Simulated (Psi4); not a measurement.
C$_{4}$H$_{7}$ (SMILES [CH-]1CCC1), charge -1, singlet, at a GFN2-xTB geometry (a gas-phase anion, which may not be bound at this level).

Input for Psi4:
```
memory 2 GB

molecule {
-1 1
  C     0.00517132    1.09925244   -0.34269289
  C    -0.00709196   -1.01871233   -0.00830742
  C    -1.07652487    0.07011928    0.08516265
  C     1.07848492    0.05524076    0.06995662
  H     0.01625217    1.98354431    0.36244730
  H    -0.01744288   -1.52642944   -0.97846478
  H    -0.00686701   -1.79084704    0.77907723
  H    -1.49140270    0.13217959    1.11834808
  H    -1.94429847   -0.05926635   -0.58796451
  H     1.50871792    0.11146630    1.09717884
  H     1.93480455   -0.08604828   -0.61533597
}

set basis 6-31g
set puream false

energy('ccsd')
print_variables()
```

Q: What does this run give for the nuclear repulsion energy, coupled-cluster correlation energy (without the perturbative part), MP2 correlation energy, total energy?

A: 
| Item | Result |
|---|---|
| nuclear repulsion energy | 118.7409 Eh |
| coupled-cluster correlation energy (without the perturbative part) | -0.4142 Eh |
| MP2 correlation energy | -0.3696 Eh |
| total energy | -155.724106 Ha |

A gas-phase anion may not be bound at this level; its values then depend on the basis.
